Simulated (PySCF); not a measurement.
PySCF input file for C3H6GeO, SMILES C#C[CH2][GeH2][OH], CAM-B3LYP/def2-TZVP. The structure is a stationary point at B3LYP-D3(BJ)/def2-SVP. The structure was generated by enumeration, and PubChem lists no compound with its InChIKey, so it may never have been made. The values are those of a single conformer.

```python
import numpy as np
from pyscf import gto, scf, dft, lo
from pyscf.data import radii
from pyscf.prop.polarizability import rks as pol

mol = gto.M(
    atom='''
    C    -0.26981465    3.16210528   -0.00000000
    C     0.32222439    2.10391009    0.00000000
    C     0.97384159    0.80651709    0.00000000
    Ge   -0.35942084   -0.64809644    0.00000000
    O     0.65321485   -2.12896011   -0.00000000
    H    -0.77959476    4.10647745   -0.00000000
    H     1.61350481    0.67449726    0.88806874
    H     1.61350482    0.67449726   -0.88806873
    H    -1.23462971   -0.58637217    1.27240620
    H    -1.23462970   -0.58637217   -1.27240622
    H     0.14008455   -2.94715528   -0.00000000
    ''',
    basis='def2-TZVP',
    charge=0,
    spin=0,
    symmetry=True,
    max_memory=1600,
    verbose=4,
)
mf = dft.RKS(mol, xc='cam-b3lyp').density_fit(auxbasis='def2-universal-jkfit')
mf.grids.level = 3
mf.conv_tol = 1e-10
mf.max_cycle = 100
mf.kernel()
mf.analyze()

# [left out here: the lines that compute and print the populations, bond orders and multipoles]
```

Log of the run:

```
[...]
MO #155 (A" #52), energy= 3.00999692963637 occ= 0
MO #156 (A" #53), energy= 3.03548888241497 occ= 0
MO #157 (A' #104), energy= 3.05146265126525 occ= 0
MO #158 (A" #54), energy= 3.05206568310658 occ= 0
MO #159 (A' #105), energy= 3.07167756155996 occ= 0
MO #160 (A' #106), energy= 3.11857925197327 occ= 0
MO #161 (A" #55), energy= 3.16978495743547 occ= 0
MO #162 (A" #56), energy= 3.17610470916126 occ= 0
MO #163 (A' #107), energy= 3.18236219432018 occ= 0
MO #164 (A' #108), energy= 3.20134897760988 occ= 0
MO #165 (A' #109), energy= 3.25128298931084 occ= 0
MO #166 (A' #110), energy= 3.35824771379969 occ= 0
MO #167 (A" #57), energy= 3.36334559905717 occ= 0
MO #168 (A' #111), energy= 3.40436825171104 occ= 0
MO #169 (A" #58), energy= 3.43958084425712 occ= 0
MO #170 (A" #59), energy= 3.46790277786238 occ= 0
MO #171 (A' #112), energy= 3.46966260177508 occ= 0
MO #172 (A' #113), energy= 3.48804569208549 occ= 0
MO #173 (A" #60), energy= 3.62311277813232 occ= 0
MO #174 (A' #114), energy= 3.67766951362486 occ= 0
MO #175 (A' #115), energy= 3.75857968296437 occ= 0
MO #176 (A' #116), energy= 3.86090678144529 occ= 0
MO #177 (A" #61), energy= 3.97188010154012 occ= 0
MO #178 (A' #117), energy= 4.03818744138933 occ= 0
MO #179 (A' #118), energy= 4.08497608118843 occ= 0
MO #180 (A" #62), energy= 4.20454466914719 occ= 0
MO #181 (A' #119), energy= 4.28397342580712 occ= 0
MO #182 (A" #63), energy= 4.39524686652381 occ= 0
MO #183 (A' #120), energy= 4.48156676846295 occ= 0
MO #184 (A" #64), energy= 4.51023576941481 occ= 0
MO #185 (A' #121), energy= 4.64869292722202 occ= 0
MO #186 (A' #122), energy= 4.88474072240419 occ= 0
MO #187 (A' #123), energy= 4.96888375290136 occ= 0
MO #188 (A" #65), energy= 5.01128724604398 occ= 0
MO #189 (A' #124), energy= 5.02605712265232 occ= 0
MO #190 (A' #125), energy= 5.11313611131114 occ= 0
MO #191 (A" #66), energy= 5.21759116228269 occ= 0
MO #192 (A' #126), energy= 5.25265455476647 occ= 0
MO #193 (A" #67), energy= 5.32590953754465 occ= 0
MO #194 (A' #127), energy= 5.35088000872038 occ= 0
MO #195 (A" #68), energy= 5.48060695211512 occ= 0
MO #196 (A' #128), energy= 5.5241984734938 occ= 0
MO #197 (A' #129), energy= 5.57754428330927 occ= 0
MO #198 (A' #130), energy= 6.0623556797585 occ= 0
MO #199 (A' #131), energy= 6.26563323652203 occ= 0
MO #200 (A" #69), energy= 6.43166649209001 occ= 0
MO #201 (A" #70), energy= 6.59936333335151 occ= 0
MO #202 (A' #132), energy= 6.60824987156121 occ= 0
MO #203 (A' #133), energy= 6.99389731938461 occ= 0
MO #204 (A' #134), energy= 7.08528035222528 occ= 0
MO #205 (A' #135), energy= 22.4437598034277 occ= 0
MO #206 (A' #136), energy= 22.5316437730067 occ= 0
MO #207 (A' #137), energy= 23.4349561624983 occ= 0
MO #208 (A' #138), energy= 43.577348063376 occ= 0
 ** Mulliken pop on meta-lowdin orthogonal AOs  **
 ** Mulliken pop  **
pop of  0 C 1s            1.99988
pop of  0 C 2s            0.99794
pop of  0 C 3s            0.00551
pop of  0 C 4s            0.00056
pop of  0 C 5s            0.00015
pop of  0 C 2px           1.06986
pop of  0 C 2py           1.12401
pop of  0 C 2pz           1.02270
pop of  0 C 3px           0.00261
pop of  0 C 3py           0.00450
pop of  0 C 3pz           0.00109
pop of  0 C 4px           0.00115
pop of  0 C 4py           0.00161
pop of  0 C 4pz           0.00090
pop of  0 C 3dxy          0.00181
pop of  0 C 3dyz          0.00035
pop of  0 C 3dz^2         0.00078
pop of  0 C 3dxz          0.00009
pop of  0 C 3dx2-y2       0.00092
pop of  0 C 4dxy          0.00013
pop of  0 C 4dyz          0.00020
pop of  0 C 4dz^2         0.00003
pop of  0 C 4dxz          0.00008
pop of  0 C 4dx2-y2       0.00025
pop of  0 C 4f-3          0.00031
pop of  0 C 4f-2          0.00013
pop of  0 C 4f-1          0.00097
pop of  0 C 4f+0          0.00012
pop of  0 C 4f+1          0.00031
pop of  0 C 4f+2          0.00006
pop of  0 C 4f+3          0.00208
pop of  1 C 1s            1.99988
pop of  1 C 2s            0.95020
pop of  1 C 3s            0.00520
pop of  1 C 4s            0.00067
pop of  1 C 5s            0.00019
pop of  1 C 2px           1.00516
pop of  1 C 2py           1.05575
pop of  1 C 2pz           0.99114
pop of  1 C 3px           0.00287
pop of  1 C 3py           0.00362
pop of  1 C 3pz           0.00207
pop of  1 C 4px           0.00078
pop of  1 C 4py           0.00093
pop of  1 C 4pz           0.00052
pop of  1 C 3dxy          0.00145
pop of  1 C 3dyz          0.00031
pop of  1 C 3dz^2         0.00083
pop of  1 C 3dxz          0.00033
pop of  1 C 3dx2-y2       0.00126
pop of  1 C 4dxy          0.00023
pop of  1 C 4dyz          0.00036
pop of  1 C 4dz^2         0.00003
pop of  1 C 4dxz          0.00005
pop of  1 C 4dx2-y2       0.00022
pop of  1 C 4f-3          0.00040
pop of  1 C 4f-2          0.00016
pop of  1 C 4f-1          0.00088
pop of  1 C 4f+0          0.00015
pop of  1 C 4f+1          0.00025
pop of  1 C 4f+2          0.00008
pop of  1 C 4f+3          0.00172
pop of  2 C 1s            1.99988
pop of  2 C 2s            1.02419
pop of  2 C 3s            0.00180
pop of  2 C 4s            0.00250
pop of  2 C 5s            0.00024
pop of  2 C 2px           1.14277
pop of  2 C 2py           1.07504
pop of  2 C 2pz           1.14417
pop of  2 C 3px           0.00222
pop of  2 C 3py           0.00259
pop of  2 C 3pz           0.00178
pop of  2 C 4px           0.00070
pop of  2 C 4py           0.00172
pop of  2 C 4pz           0.00037
pop of  2 C 3dxy          0.00173
pop of  2 C 3dyz          0.00031
pop of  2 C 3dz^2         0.00152
pop of  2 C 3dxz          0.00099
pop of  2 C 3dx2-y2       0.00048
pop of  2 C 4dxy          0.00012
pop of  2 C 4dyz          0.00011
pop of  2 C 4dz^2         0.00010
pop of  2 C 4dxz          0.00041
pop of  2 C 4dx2-y2       0.00028
pop of  2 C 4f-3          0.00015
pop of  2 C 4f-2          0.00004
pop of  2 C 4f-1          0.00009
pop of  2 C 4f+0          0.00003
pop of  2 C 4f+1          0.00121
pop of  2 C 4f+2          0.00008
pop of  2 C 4f+3          0.00049
pop of  3 Ge 1s           1.99998
pop of  3 Ge 2s           1.99968
pop of  3 Ge 3s           1.99895
pop of  3 Ge 4s           1.08999
pop of  3 Ge 5s           0.00409
pop of  3 Ge 6s           0.00102
pop of  3 Ge 2px          1.99995
pop of  3 Ge 2py          1.99995
pop of  3 Ge 2pz          1.99995
pop of  3 Ge 3px          1.99978
pop of  3 Ge 3py          1.99976
pop of  3 Ge 3pz          1.99981
pop of  3 Ge 4px          0.69425
pop of  3 Ge 4py          0.50613
pop of  3 Ge 4pz          0.85659
pop of  3 Ge 5px          0.01019
pop of  3 Ge 5py          0.00751
pop of  3 Ge 5pz          0.00953
pop of  3 Ge 6px          0.00015
pop of  3 Ge 6py          0.00011
pop of  3 Ge 6pz          0.00016
pop of  3 Ge 3dxy         1.99900
pop of  3 Ge 3dyz         1.99951
pop of  3 Ge 3dz^2        1.99909
pop of  3 Ge 3dxz         1.99911
pop of  3 Ge 3dx2-y2      1.99938
pop of  3 Ge 4dxy         0.00524
pop of  3 Ge 4dyz         0.00387
pop of  3 Ge 4dz^2        0.00304
pop of  3 Ge 4dxz         0.00628
pop of  3 Ge 4dx2-y2      0.00287
pop of  3 Ge 5dxy         0.00151
pop of  3 Ge 5dyz         0.00238
pop of  3 Ge 5dz^2        0.00066
pop of  3 Ge 5dxz         0.00150
pop of  3 Ge 5dx2-y2      0.00118
pop of  3 Ge 6dxy         0.00044
pop of  3 Ge 6dyz         0.00034
pop of  3 Ge 6dz^2        0.00020
pop of  3 Ge 6dxz         0.00030
pop of  3 Ge 6dx2-y2      0.00072
pop of  3 Ge 4f-3         0.00053
pop of  3 Ge 4f-2         0.00041
pop of  3 Ge 4f-1         0.00028
pop of  3 Ge 4f+0         0.00032
pop of  3 Ge 4f+1         0.00106
pop of  3 Ge 4f+2         0.00015
pop of  3 Ge 4f+3         0.00052
pop of  4 O 1s            1.99995
pop of  4 O 2s            1.66626
pop of  4 O 3s            0.00353
pop of  4 O 4s            0.00080
pop of  4 O 5s            0.00006
pop of  4 O 2px           1.71499
pop of  4 O 2py           1.41226
pop of  4 O 2pz           1.92265
pop of  4 O 3px           0.00436
pop of  4 O 3py           0.00367
pop of  4 O 3pz           0.00779
pop of  4 O 4px           0.00048
pop of  4 O 4py           0.00029
pop of  4 O 4pz           0.00010
pop of  4 O 3dxy          0.00425
pop of  4 O 3dyz          0.00003
pop of  4 O 3dz^2         0.00243
pop of  4 O 3dxz          0.00192
pop of  4 O 3dx2-y2       0.00139
pop of  4 O 4dxy          0.00023
pop of  4 O 4dyz          0.00003
pop of  4 O 4dz^2         0.00027
pop of  4 O 4dxz          0.00014
pop of  4 O 4dx2-y2       0.00012
pop of  4 O 4f-3          0.00003
pop of  4 O 4f-2          0.00000
pop of  4 O 4f-1          0.00021
pop of  4 O 4f+0          0.00012
pop of  4 O 4f+1          0.00014
pop of  4 O 4f+2          0.00003
pop of  4 O 4f+3          0.00035
pop of  5 H 1s            0.81770
pop of  5 H 2s            0.00634
pop of  5 H 3s            0.00380
pop of  5 H 2px           0.00034
pop of  5 H 2py           0.00089
pop of  5 H 2pz           0.00010
pop of  6 H 1s            0.84526
pop of  6 H 2s            0.00448
pop of  6 H 3s            0.00259
pop of  6 H 2px           0.00034
pop of  6 H 2py           0.00010
pop of  6 H 2pz           0.00043
pop of  7 H 1s            0.84526
pop of  7 H 2s            0.00448
pop of  7 H 3s            0.00259
pop of  7 H 2px           0.00034
pop of  7 H 2py           0.00010
pop of  7 H 2pz           0.00043
pop of  8 H 1s            1.07802
pop of  8 H 2s            0.00315
pop of  8 H 3s            0.00079
pop of  8 H 2px           0.00085
pop of  8 H 2py           0.00009
pop of  8 H 2pz           0.00200
pop of  9 H 1s            1.07802
pop of  9 H 2s            0.00315
pop of  9 H 3s            0.00079
pop of  9 H 2px           0.00085
pop of  9 H 2py           0.00009
pop of  9 H 2pz           0.00200
pop of  10 H 1s           0.64522
pop of  10 H 2s           0.00670
pop of  10 H 3s           0.00545
pop of  10 H 2px          0.00141
pop of  10 H 2py          0.00076
pop of  10 H 2pz          0.00185
 [note: PySCF takes these on meta-Lowdin orbitals]
 ** Mulliken atomic charges  **
charge of    0C =     -0.24110
charge of    1C =     -0.02772
charge of    2C =     -0.40814
charge of    3Ge =      0.79258
charge of    4O =     -0.74886
charge of    5H =      0.17084
charge of    6H =      0.14680
charge of    7H =      0.14680
charge of    8H =     -0.08491
charge of    9H =     -0.08491
charge of   10H =      0.33861
Dipole moment(X, Y, Z, Debye): -1.04048, -0.66081, -0.00000
Mulliken charges [-0.1775 -0.0807 -0.4019  0.4323 -0.5755  0.2011  0.1654  0.1654 -0.0185
 -0.0185  0.3084] spin [0. 0. 0. 0. 0. 0. 0. 0. 0. 0. 0.]
lowdin charges [-0.1219 -0.1514 -0.3859  0.4281 -0.2649  0.1293  0.1611  0.1611 -0.0592
 -0.0592  0.1628] spin [0. 0. 0. 0. 0. 0. 0. 0. 0. 0. 0.]
meta_lowdin charges [-0.2411 -0.0277 -0.4081  0.7926 -0.7489  0.1708  0.1468  0.1468 -0.0849
 -0.0849  0.3386] spin [0. 0. 0. 0. 0. 0. 0. 0. 0. 0. 0.]
IAO charges [-0.2666 -0.0226 -0.5205  0.9159 -0.7807  0.1988  0.1762  0.1762 -0.1164
 -0.1164  0.356 ] spin [0. 0. 0. 0. 0. 0. 0. 0. 0. 0. 0.]
bond order C1-C2: Mayer 3.005, Wiberg (Lowdin) 2.955
bond order C1-C3: Mayer 0.061, Wiberg (Lowdin) 0.270
bond order C2-C3: Mayer 0.948, Wiberg (Lowdin) 1.371
bond order C2-Ge4: Mayer 0.008, Wiberg (Lowdin) 0.177
bond order C3-Ge4: Mayer 0.916, Wiberg (Lowdin) 1.039
bond order Ge4-O5: Mayer 1.020, Wiberg (Lowdin) 1.469
bond order C1-H6: Mayer 0.912, Wiberg (Lowdin) 0.918
bond order C2-H6: Mayer 0.048, Wiberg (Lowdin) 0.124
bond order C3-H7: Mayer 0.951, Wiberg (Lowdin) 0.831
bond order C3-H8: Mayer 0.951, Wiberg (Lowdin) 0.831
bond order Ge4-H9: Mayer 0.931, Wiberg (Lowdin) 0.935
bond order Ge4-H10: Mayer 0.931, Wiberg (Lowdin) 0.935
bond order O5-H11: Mayer 0.894, Wiberg (Lowdin) 1.056
dipole / D [-1.0405 -0.6608 -0.    ] traceless quadrupole (Buckingham) / D A [[-2.228   2.4754  0.    ]
 [ 2.4754  5.2929  0.    ]
 [ 0.      0.     -3.065 ]]
ESP charges [-0.4907 -0.0045 -0.1383  0.5686 -0.7277  0.3196  0.1254  0.1254 -0.1007
 -0.1007  0.4235]
Isotropic polarizability 65.9051122595
Polarizability anisotropy 31.5384737305
 [note: PySCF takes this from the diagonal elements only; the tensor has xy = -6.24 bohr^3 in this frame, so the full anisotropy is larger]
```

The calculation finished and met its thresholds.
